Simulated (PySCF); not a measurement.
Computed with PBE-D3(BJ)/def2-TZVP // B3LYP-D3(BJ)/def2-TZVP run with PySCF. Gas-phase values, no solvent. One relaxed conformer stands for a flexible species; it need not be the lowest. Excitations are Tamm–Dancoff values on a coarser integration grid. The basis has no diffuse functions, so Rydberg states are missing or too high.

Reference species (SMILES): `[H]/N=C/NB` (H–B–N–C torsion 0°, B–N–C–N torsion 0°) (neutral, multiplicity 1).

```
Property               Result
-------------------  --------
S1 excitation (TDA)   4.57 eV
HOMO–LUMO gap         4.35 eV
HOMO                 -6.36 eV
```

Changed species: `NB/C=N\[H]` (N–C–B–N torsion -180°, C–B–N–H torsion 0°).

What does the change do to the S1 excitation (TDA), HOMO–LUMO gap and HOMO?

the S1 excitation (TDA) decreases by 0.87 eV, to 3.70 eV; the HOMO–LUMO gap falls by 1.06 eV, to 3.29 eV; the HOMO goes up by 0.76 eV, to -5.60 eV.
